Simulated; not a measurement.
Q: Charge is removed step by step from the 3p down level of the ruthenium ion Ru3+, starting from [Ne] 3s2 3p(up 3, down 3) 3d10 4s2 4p6 4d5. Level of theory: scalar-relativistic Kohn-Sham, r2SCAN, spin-polarised, spherical densities, finite nucleus; open shells are filled with parallel spins first (spin-orbit coupling, left out, can overturn this in heavy ions); meta-GGA in the generalised Kohn-Sham scheme; Fermi nuclear charge, rms radius 4.4809 fm (a radial shooting solver on a logarithmic mesh with Libxc functionals). At the starting occupation the eigenvalue is -488.54 eV. Estimate the energy to remove one whole electron from this level, the eigenvalue at the end, and how far E(n) bends from a straight line.

A: Delta-SCF 505.85 eV; final eigenvalue -524.00 eV; the deviation from the straight line is -4.432 eV at 0.5 electron removed, the largest on the grid computed. Slater's transition state (half an electron removed) gives 506.08 eV. Integrating minus the eigenvalue over the occupation (Janak's theorem) gives 506.15 eV. In this scalar-relativistic scheme the density is built from large components alone, so the theorem holds only approximately. The mean slope of the eigenvalue, de/dn, is 35.5 eV per electron.

Cost: 9 timed runs behind this took 0.29 to 0.31 s of wall time each (median 0.29 s), on one thread (processor not recorded).
